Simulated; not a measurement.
Method: CAM-B3LYP-D3(BJ)/def2-TZVPD. No frequencies were computed at this level; a stability line speaks of the orbitals, not of the geometry.

Input:
```yaml
crystal:
  periodic: [false, false, false]
  atoms:
    - { symbol: O, position_ang: [-1.87958, 0.795772, 0.198311] }
    - { symbol: Si, position_ang: [-0.94835, -0.471093, -0.202562] }
    - { symbol: Ge, position_ang: [1.323796, 0.068985, -0.064184] }
    - { symbol: H, position_ang: [-1.749546, 1.29521, 0.999478] }
    - { symbol: H, position_ang: [-1.238429, -1.605526, 0.680662] }
    - { symbol: H, position_ang: [-1.384446, -0.729608, -1.566728] }
    - { symbol: H, position_ang: [1.655148, 1.295091, 0.747564] }
    - { symbol: H, position_ang: [2.195722, -0.977457, 0.565554] }
    - { symbol: H, position_ang: [2.028452, 0.34114, -1.359797] }
basis:
  gaussian: { orbitals: def2-tzvpd }
hamiltonian:
  xc: cam_b3lyp
  dispersion: d3bj
relax:
  max_steps: 150
```

Output:

```
[...]
these checks for a lower state are left out or cut short: starts, cluster_reference, orbital_swaps, neighbouring_geometries, increment
1188 factors; their error is unknown
496 factors; integrals over basis functions are off by at most 1.0e-6 eV
mean field -66545.63433184 eV, -2445.5069554440 hartree, gradient 1.2e-5 eV, S^2 0.000000; 0 other end points of the search recorded, 0 dependent functions left out
reference -66545.63447278 eV, -2445.5069606237 hartree; 30, 30 occupied and 161, 161 virtual orbitals, 1188 factors
relax step   3: F+E_penalty+E_count = -66545.77881512 eV  Δ(F+E_penalty+E_count) = -1.344e-2 eV  max|allowed force component| = 2.587e-1 eV/Å  Δτ_max = 0.0601 Å  (34 SCF iters, accepted)
these checks for a lower state are left out or cut short: starts, cluster_reference, orbital_swaps, neighbouring_geometries, increment
1188 factors; their error is unknown
496 factors; integrals over basis functions are off by at most 9.6e-7 eV
mean field evaluation 32: about -66545.6384 eV, gradient 2.3e-1 eV
mean field -66545.63853265 eV, -2445.5071098210 hartree, gradient 1.7e-5 eV, S^2 0.000000; 0 other end points of the search recorded, 0 dependent functions left out
reference -66545.63867367 eV, -2445.5071150035 hartree; 30, 30 occupied and 161, 161 virtual orbitals, 1188 factors
relax step   4: F+E_penalty+E_count = -66545.78330569 eV  Δ(F+E_penalty+E_count) = -4.491e-3 eV  max|allowed force component| = 1.375e-1 eV/Å  Δτ_max = 0.0843 Å  (33 SCF iters, accepted)
these checks for a lower state are left out or cut short: starts, cluster_reference, orbital_swaps, neighbouring_geometries, increment
1188 factors; their error is unknown
496 factors; integrals over basis functions are off by at most 9.8e-7 eV
mean field -66545.64248115 eV, -2445.5072549259 hartree, gradient 1.1e-5 eV, S^2 0.000000; 0 other end points of the search recorded, 0 dependent functions left out
reference -66545.64262227 eV, -2445.5072601116 hartree; 30, 30 occupied and 161, 161 virtual orbitals, 1188 factors
relax step   5: F+E_penalty+E_count = -66545.78704814 eV  Δ(F+E_penalty+E_count) = -3.742e-3 eV  max|allowed force component| = 4.001e-2 eV/Å  Δτ_max = 0.0314 Å  (35 SCF iters, accepted)
these checks for a lower state are left out or cut short: starts, cluster_reference, orbital_swaps, neighbouring_geometries, increment
1188 factors; their error is unknown
496 factors; integrals over basis functions are off by at most 9.6e-7 eV
mean field -66545.64810145 eV, -2445.5074614680 hartree, gradient 1.8e-5 eV, S^2 0.000000; 0 other end points of the search recorded, 0 dependent functions left out
reference -66545.64824286 eV, -2445.5074666645 hartree; 30, 30 occupied and 161, 161 virtual orbitals, 1188 factors
relax step   6: F+E_penalty+E_count = -66545.79247259 eV  Δ(F+E_penalty+E_count) = -5.424e-3 eV  max|allowed force component| = 3.343e-2 eV/Å  Δτ_max = 0.0992 Å  (33 SCF iters, accepted)
these checks for a lower state are left out or cut short: starts, cluster_reference, orbital_swaps, neighbouring_geometries, increment
1188 factors; their error is unknown
496 factors; integrals over basis functions are off by at most 1.1e-6 eV
mean field -66545.65151236 eV, -2445.5075868165 hartree, gradient 1.7e-5 eV, S^2 0.000000; 0 other end points of the search recorded, 0 dependent functions left out
reference -66545.65165451 eV, -2445.5075920407 hartree; 30, 30 occupied and 161, 161 virtual orbitals, 1188 factors
relax step   7: F+E_penalty+E_count = -66545.79556941 eV  Δ(F+E_penalty+E_count) = -3.097e-3 eV  max|allowed force component| = 2.064e-1 eV/Å  Δτ_max = 0.1951 Å  (32 SCF iters, accepted)
these checks for a lower state are left out or cut short: starts, cluster_reference, orbital_swaps, neighbouring_geometries, increment
1188 factors; their error is unknown
496 factors; integrals over basis functions are off by at most 1.0e-6 eV
mean field evaluation 64: about -66545.6558 eV, gradient 1.1e-5 eV
mean field -66545.65583775 eV, -2445.5077457716 hartree, gradient 1.1e-5 eV, S^2 0.000000; 0 other end points of the search recorded, 0 dependent functions left out
reference -66545.65597958 eV, -2445.5077509837 hartree; 30, 30 occupied and 161, 161 virtual orbitals, 1188 factors
relax step   8: F+E_penalty+E_count = -66545.79998803 eV  Δ(F+E_penalty+E_count) = -4.419e-3 eV  max|allowed force component| = 1.091e-1 eV/Å  Δτ_max = 0.0278 Å  (34 SCF iters, accepted)
these checks for a lower state are left out or cut short: starts, cluster_reference, orbital_swaps, neighbouring_geometries, increment
1188 factors; their error is unknown
496 factors; integrals over basis functions are off by at most 1.0e-6 eV
mean field -66545.66024301 eV, -2445.5079076619 hartree, gradient 1.4e-5 eV, S^2 0.000000; 0 other end points of the search recorded, 0 dependent functions left out
reference -66545.66038493 eV, -2445.5079128776 hartree; 30, 30 occupied and 161, 161 virtual orbitals, 1188 factors
relax step   9: F+E_penalty+E_count = -66545.80455229 eV  Δ(F+E_penalty+E_count) = -4.564e-3 eV  max|allowed force component| = 3.985e-2 eV/Å  Δτ_max = 0.0858 Å  (34 SCF iters, accepted)
these checks for a lower state are left out or cut short: starts, cluster_reference, orbital_swaps, neighbouring_geometries, increment
1188 factors; their error is unknown
496 factors; integrals over basis functions are off by at most 1.0e-6 eV
mean field -66545.65868170 eV, -2445.5078502850 hartree, gradient 1.4e-5 eV, S^2 0.000000; 0 other end points of the search recorded, 0 dependent functions left out
reference -66545.65882382 eV, -2445.5078555079 hartree; 30, 30 occupied and 161, 161 virtual orbitals, 1188 factors
relax step  10: F+E_penalty+E_count = -66545.80282923 eV  Δ(F+E_penalty+E_count) = +1.723e-3 eV  max|allowed force component| = 2.162e-1 eV/Å  Δτ_max = 0.1958 Å  (33 SCF iters, rejected (line search))
these checks for a lower state are left out or cut short: starts, cluster_reference, orbital_swaps, neighbouring_geometries, increment
1188 factors; their error is unknown
496 factors; integrals over basis functions are off by at most 9.7e-7 eV
mean field -66545.65081198 eV, -2445.5075610780 hartree, gradient 1.5e-5 eV, S^2 0.000000; 0 other end points of the search recorded, 0 dependent functions left out
reference -66545.65095383 eV, -2445.5075662910 hartree; 30, 30 occupied and 161, 161 virtual orbitals, 1188 factors
relax step  11: F+E_penalty+E_count = -66545.79544503 eV  Δ(F+E_penalty+E_count) = +9.107e-3 eV  max|allowed force component| = 2.217e-1 eV/Å  Δτ_max = 0.0978 Å  (34 SCF iters, rejected (line search))
these checks for a lower state are left out or cut short: starts, cluster_reference, orbital_swaps, neighbouring_geometries, increment
1188 factors; their error is unknown
496 factors; integrals over basis functions are off by at most 1.0e-6 eV
mean field -66545.66173168 eV, -2445.5079623697 hartree, gradient 1.1e-5 eV, S^2 0.000000; 0 other end points of the search recorded, 0 dependent functions left out
reference -66545.66187362 eV, -2445.5079675859 hartree; 30, 30 occupied and 161, 161 virtual orbitals, 1188 factors
relax step  12: F+E_penalty+E_count = -66545.80606162 eV  Δ(F+E_penalty+E_count) = -1.509e-3 eV  max|allowed force component| = 4.334e-2 eV/Å  Δτ_max = 0.0466 Å  (35 SCF iters, accepted)
these checks for a lower state are left out or cut short: starts, cluster_reference, orbital_swaps, neighbouring_geometries, increment
1188 factors; their error is unknown
496 factors; integrals over basis functions are off by at most 1.0e-6 eV
mean field evaluation 96: about -66545.6630 eV, gradient 1.0e-4 eV
mean field -66545.66296266 eV, -2445.5080076073 hartree, gradient 1.5e-5 eV, S^2 0.000000; 0 other end points of the search recorded, 0 dependent functions left out
reference -66545.66310463 eV, -2445.5080128246 hartree; 30, 30 occupied and 161, 161 virtual orbitals, 1188 factors
relax step  13: F+E_penalty+E_count = -66545.80737796 eV  Δ(F+E_penalty+E_count) = -1.316e-3 eV  max|allowed force component| = 5.773e-2 eV/Å  Δτ_max = 0.0958 Å  (34 SCF iters, accepted)
these checks for a lower state are left out or cut short: starts, cluster_reference, orbital_swaps, neighbouring_geometries, increment
1188 factors; their error is unknown
496 factors; integrals over basis functions are off by at most 1.0e-6 eV
mean field -66545.66378468 eV, -2445.5080378159 hartree, gradient 1.1e-5 eV, S^2 0.000000; 0 other end points of the search recorded, 0 dependent functions left out
reference -66545.66392665 eV, -2445.5080430334 hartree; 30, 30 occupied and 161, 161 virtual orbitals, 1188 factors
relax step  14: F+E_penalty+E_count = -66545.80807430 eV  Δ(F+E_penalty+E_count) = -6.963e-4 eV  max|allowed force component| = 7.158e-2 eV/Å  Δτ_max = 0.0390 Å  (34 SCF iters, accepted)
these checks for a lower state are left out or cut short: starts, cluster_reference, orbital_swaps, neighbouring_geometries, increment
1188 factors; their error is unknown
496 factors; integrals over basis functions are off by at most 1.0e-6 eV
mean field -66545.66408242 eV, -2445.5080487577 hartree, gradient 1.1e-5 eV, S^2 0.000000; 0 other end points of the search recorded, 0 dependent functions left out
reference -66545.66422441 eV, -2445.5080539757 hartree; 30, 30 occupied and 161, 161 virtual orbitals, 1188 factors
relax step  15: F+E_penalty+E_count = -66545.80837201 eV  Δ(F+E_penalty+E_count) = -2.977e-4 eV  max|allowed force component| = 3.343e-2 eV/Å  Δτ_max = 0.0058 Å  (36 SCF iters, accepted)
these checks for a lower state are left out or cut short: starts, cluster_reference, orbital_swaps, neighbouring_geometries, increment
1188 factors; their error is unknown
496 factors; integrals over basis functions are off by at most 1.0e-6 eV
mean field -66545.66424780 eV, -2445.5080548353 hartree, gradient 1.1e-5 eV, S^2 0.000000; 0 other end points of the search recorded, 0 dependent functions left out
reference -66545.66438982 eV, -2445.5080600546 hartree; 30, 30 occupied and 161, 161 virtual orbitals, 1188 factors
relax step  16: F+E_penalty+E_count = -66545.80853861 eV  Δ(F+E_penalty+E_count) = -1.666e-4 eV  max|allowed force component| = 1.254e-2 eV/Å  Δτ_max = 0.0169 Å  (36 SCF iters, accepted)
these checks for a lower state are left out or cut short: starts, cluster_reference, orbital_swaps, neighbouring_geometries, increment
1188 factors; their error is unknown
496 factors; integrals over basis functions are off by at most 1.0e-6 eV
mean field -66545.66429513 eV, -2445.5080565748 hartree, gradient 1.1e-5 eV, S^2 0.000000; 0 other end points of the search recorded, 0 dependent functions left out
reference -66545.66443719 eV, -2445.5080617955 hartree; 30, 30 occupied and 161, 161 virtual orbitals, 1188 factors
relax step  17: F+E_penalty+E_count = -66545.80858643 eV  Δ(F+E_penalty+E_count) = -4.782e-5 eV  max|allowed force component| = 1.773e-2 eV/Å  Δτ_max = 0.0141 Å  (35 SCF iters, accepted)
these checks for a lower state are left out or cut short: starts, cluster_reference, orbital_swaps, neighbouring_geometries, increment
1188 factors; their error is unknown
496 factors; integrals over basis functions are off by at most 1.0e-6 eV
mean field evaluation 128: about -66545.4870 eV, gradient 8.2e-1 eV
mean field -66545.66434639 eV, -2445.5080584586 hartree, gradient 1.1e-5 eV, S^2 0.000000; 0 other end points of the search recorded, 0 dependent functions left out
reference -66545.66448849 eV, -2445.5080636805 hartree; 30, 30 occupied and 161, 161 virtual orbitals, 1188 factors
relax step  18: F+E_penalty+E_count = -66545.80861343 eV  Δ(F+E_penalty+E_count) = -2.700e-5 eV  max|allowed force component| = 1.455e-2 eV/Å  Δτ_max = 0.0128 Å  (35 SCF iters, accepted)
these checks for a lower state are left out or cut short: starts, cluster_reference, orbital_swaps, neighbouring_geometries, increment
1188 factors; their error is unknown
496 factors; integrals over basis functions are off by at most 1.0e-6 eV
mean field -66545.66437072 eV, -2445.5080593526 hartree, gradient 1.1e-5 eV, S^2 0.000000; 0 other end points of the search recorded, 0 dependent functions left out
reference -66545.66451282 eV, -2445.5080645746 hartree; 30, 30 occupied and 161, 161 virtual orbitals, 1188 factors
relax step  19: F+E_penalty+E_count = -66545.80863151 eV  Δ(F+E_penalty+E_count) = -1.808e-5 eV  max|allowed force component| = 8.567e-3 eV/Å  Δτ_max = 0.0026 Å  (28 SCF iters, accepted)
1188 factors; their error is unknown
496 factors; integrals over basis functions are off by at most 1.0e-6 eV
mean field -66545.66437072 eV, -2445.5080593526 hartree, gradient 1.8e-5 eV, S^2 0.000000; 1 other end points of the search recorded, 0 dependent functions left out
reference -66545.66451282 eV, -2445.5080645746 hartree; 30, 30 occupied and 161, 161 virtual orbitals, 1188 factors
Total energy: -66545.80877361 eV, -2445.5133660610 hartree
Atom 0 at    -1.881701     0.878255    -0.094559 Å, force    -0.002222    -0.000122    -0.008567 eV/Å
Atom 1 at    -0.930224    -0.470154    -0.114943 Å, force    -0.002261    -0.001849     0.002545 eV/Å
Atom 2 at     1.387163     0.068914    -0.042994 Å, force     0.002739    -0.001242     0.000386 eV/Å
Atom 3 at    -1.829538     1.486511     0.644430 Å, force     0.001799     0.000812     0.007391 eV/Å
Atom 4 at    -1.245794    -1.362656     1.027203 Å, force     0.000298     0.000578    -0.000339 eV/Å
Atom 5 at    -1.263195    -1.166141    -1.372465 Å, force     0.000198    -0.000756    -0.000641 eV/Å
Atom 6 at     1.708399     0.897424     1.209773 Å, force     0.000048     0.001133     0.000354 eV/Å
Atom 7 at     2.240484    -1.205080     0.008666 Å, force    -0.001253    -0.000162     0.000504 eV/Å
Atom 8 at     1.817172     0.885441    -1.266813 Å, force     0.000654     0.001607    -0.001634 eV/Å
Dipole moment:     0.034079     0.066223     0.219826 e Å
```

Cost: about 3 core-minutes (a rough figure).
